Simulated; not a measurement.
Results of a calculation; reference values are marked as such.
All-electron atom: Bh X in [Rn] 5f12.

Level of theory: scalar-relativistic Kohn-Sham, BLYP, spin-polarised, spherical densities, finite nucleus; open shells are filled with parallel spins first (spin-orbit coupling, left out, can overturn this in heavy ions); Fermi nuclear charge, rms radius 5.97 fm (estimated from 0.836 A^(1/3) + 0.57 fm) (a radial shooting solver on a logarithmic mesh with Libxc functionals).

Energy parts (hartree):
part                        energy
total                  -41460.6177
kinetic                 52886.7089
electron-nucleus      -108212.7766
Hartree                 14486.8472
exchange-correlation     -621.3972

Orbitals (lengths in bohr, moments of r in powers of bohr; <r^-3> diverges for s and p1/2; r(90%) holds 90 % of the orbital's charge):
orbital	occ.	eigenvalue (hartree)	<1/r>	r(90%)	<r^2>	<r^-3>
1s up	1	-6247.986	166.8	0.0202	0.0001649	-
1s down	1	-6247.986	166.8	0.0202	0.0001649	-
2s up	1	-1248.027	39.42	0.0707	0.002412	-
2s down	1	-1248.026	39.42	0.0707	0.002412	-
2p up	3	-968.5111	29.47	0.0725	0.002397	93260
2p down	3	-968.5103	29.47	0.0725	0.002397	93260
3s up	1	-333.7568	14.21	0.172	0.01559	-
3s down	1	-333.7399	14.21	0.172	0.01559	-
3p up	3	-258.6178	11.50	0.187	0.01808	24060
3p down	3	-258.5991	11.50	0.187	0.01808	24060
3d up	5	-208.3854	10.43	0.177	0.01533	2257
3d down	5	-208.3704	10.44	0.177	0.01533	2257
4s up	1	-96.31614	6.230	0.356	0.06993	-
4s down	1	-96.30521	6.230	0.356	0.06994	-
4p up	3	-71.94078	5.192	0.397	0.08627	6837
4p down	3	-71.93192	5.192	0.397	0.08627	6836
4d up	5	-52.80249	4.663	0.419	0.09302	601.0
4d down	5	-52.79240	4.663	0.419	0.09300	600.9
4f up	7	-34.36203	4.315	0.414	0.08536	140.6
4f down	7	-34.34587	4.315	0.414	0.08534	140.5
5s up	1	-27.46080	2.932	0.697	0.2747	-
5s down	1	-27.41443	2.934	0.697	0.2745	-
5p up	3	-19.44118	2.442	0.804	0.3614	1888
5p down	3	-19.38420	2.444	0.803	0.3611	1892
5d up	5	-12.60255	2.081	0.927	0.4684	144.8
5d down	5	-12.54158	2.082	0.928	0.4685	145.0
5f up	7	-6.25927	1.645	1.19	0.7171	23.56
5f down	5	-6.20154	1.642	1.19	0.7208	23.50
6s up	1	-8.32865	1.337	1.42	1.140	-
6s down	1	-8.28647	1.334	1.42	1.144	-
6p up	3	-6.11247	1.079	1.71	1.643	405.5
6p down	3	-6.08388	1.075	1.71	1.652	401.7

The highest occupied level is 6p down at -165.55 eV. The density falls to 0.001 e/bohr^3 at r = 2.55 bohr. The electron density at the nucleus is 2.568e+07 e/bohr^3 (large components only).

The run behind this took 0.42 s (wall time) on one thread (processor not recorded).
